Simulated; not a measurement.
Results of a calculation; reference values are marked as such.
Ionisation ladder of uranium, from U88+ to U91+. Each ion is in the ground configuration listed by NIST, and IE = E(next ion) - E(this ion), with E = 0 for the bare nucleus. Level of theory: Dirac Kohn-Sham, relativistic LDA (MacDonald-Vosko exchange, VWN5 correlation), spin-unpolarised, spherical densities, finite nucleus; Fermi nuclear charge, rms radius 5.8571 fm (a radial shooting solver on a logarithmic mesh with Libxc functionals).

U88+: configuration [He] 2s2; E (hartree) -11991.5805; IE, Delta-SCF (eV) 32381; -e(HOMO) (eV) 32172; HOMO 2s1/2; <r> HOMO (bohr) 0.0547; IE, NIST (eV) 32400; kind theory; error (eV) -19.0
U89+: configuration [He] 2s1; E (hartree) -10801.6016; IE, Delta-SCF (eV) 32781; -e(HOMO) (eV) 32588; HOMO 2s1/2; <r> HOMO (bohr) 0.0545; IE, NIST (eV) 32837; kind theory; error (eV) -55.4
U90+: configuration [He]; E (hartree) -9596.9192; IE, Delta-SCF (eV) 129621; -e(HOMO) (eV) 128650; HOMO 1s1/2; <r> HOMO (bohr) 0.0137; IE, NIST (eV) 129570; kind theory; error (eV) +51.4
U91+: configuration 1s1; E (hartree) -4833.4251; IE, Delta-SCF (eV) 131524; -e(HOMO) (eV) 130592; HOMO 1s1/2; <r> HOMO (bohr) 0.0136; IE, NIST (eV) 131816.2; kind theory; error (eV) -292.0

Reference values: NIST Atomic Spectra Database (exp. = measured, semi-emp. = semi-empirical, theory = theoretical value adopted there). Errors are taken from the NIST values before rounding. The ionisation energy per charge of the ion left behind rises most, in proportion, at U90+ ([He]), from 364.23 to 1424.4 eV. Spin polarisation and multiplet splitting are left out, so open shells lie too high by an amount that depends on their filling.

Beside tabulated values, note that spin-unpolarised runs miss the spin-polarisation part of the exchange energy of open shells.

Run times: 4 timed runs behind this needed 0.01 to 0.03 s of wall time each, on one thread (processor not recorded).
